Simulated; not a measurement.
Ionisation ladder of promethium, from Pm XLV to Pm LXI. Each ion is in the ground configuration listed by NIST, and IE = E(next ion) - E(this ion), with E = 0 for the bare nucleus. Method: Dirac Kohn-Sham, relativistic LDA (MacDonald-Vosko exchange, VWN5 correlation), spin-unpolarised, spherical densities, finite nucleus; open shells fill j = l - 1/2 first; Fermi nuclear charge, rms radius 4.962 fm; computed with a radial shooting solver on a logarithmic mesh with Libxc functionals.

species,configuration,E (hartree),"IE, Delta-SCF (eV)",-e(HOMO) (eV),HOMO,<r> HOMO (bohr),"IE, NIST (eV)",kind,error (eV)
Pm XLV,[Ne] 3s2 3p5,-8264.7272,3617.4,3568.4,3p3/2,0.236,3613,theory,+4.4
Pm XLVI,[Ne] 3s2 3p4,-8131.7899,3715.7,3666.5,3p3/2,0.235,3718,theory,-2.3
Pm XLVII,[Ne] 3s2 3p3,-7995.2390,3814.5,3765.1,3p3/2,0.233,3816,theory,-1.5
Pm XLVIII,[Ne] 3s2 3p2,-7855.0576,4063.5,4011.7,3p1/2,0.223,4056,theory,+7.5
Pm XLIX,[Ne] 3s2 3p1,-7705.7283,4166.9,4115.2,3p1/2,0.221,4166,theory,+0.9
Pm L,[Ne] 3s2,-7552.5972,4380.2,4332.4,3s1/2,0.233,4371,theory,+9.2
Pm LI,[Ne] 3s1,-7391.6263,4472.6,4427.6,3s1/2,0.232,4476,theory,-3.4
Pm LII,[Ne],-7227.2606,10111.0,9976.4,2p3/2,0.0871,10115,theory,-4.0
Pm LIII,[He] 2s2 2p5,-6855.6879,10381.7,10246.0,2p3/2,0.0865,10378,theory,+3.7
Pm LIV,[He] 2s2 2p4,-6474.1668,10654.4,10517.7,2p3/2,0.0858,10671,theory,-16.6
Pm LV,[He] 2s2 2p3,-6082.6263,10928.5,10791.2,2p3/2,0.0852,10942,theory,-13.5
Pm LVI,[He] 2s2 2p2,-5681.0096,11831.2,11682.9,2p1/2,0.0787,11819,theory,+12.2
Pm LVII,[He] 2s2 2p1,-5246.2202,12127.7,11979.6,2p1/2,0.0781,12136,theory,-8.3
Pm LVIII,[He] 2s2,-4800.5343,12539.1,12419.6,2s1/2,0.0937,12532,theory,+7.1
Pm LIX,[He] 2s1,-4339.7325,12766.1,12657.0,2s1/2,0.0933,12797.3,theory,-31.2
Pm LX,[He],-3870.5868,52151,51614,1s1/2,0.0231,52144.3,theory,+7.1
Pm LXI,1s1,-1954.0579,53173,52684,1s1/2,0.0230,53346.3,theory,-173.7

Reference values: NIST Atomic Spectra Database (exp. = measured, semi-emp. = semi-empirical, theory = theoretical value adopted there). The ionisation energy per charge of the ion left behind rises most, in proportion, at Pm LX ([He]), from 216.37 to 869.19 eV. Spin polarisation and multiplet splitting are left out, so open shells lie too high by an amount that depends on their filling.

Beside tabulated values, note that spin-unpolarised runs miss the spin-polarisation part of the exchange energy of open shells.

Run times: 17 timed runs behind this took 0.01 to 0.07 s of wall time each (median 0.04 s), on one thread (processor not recorded).
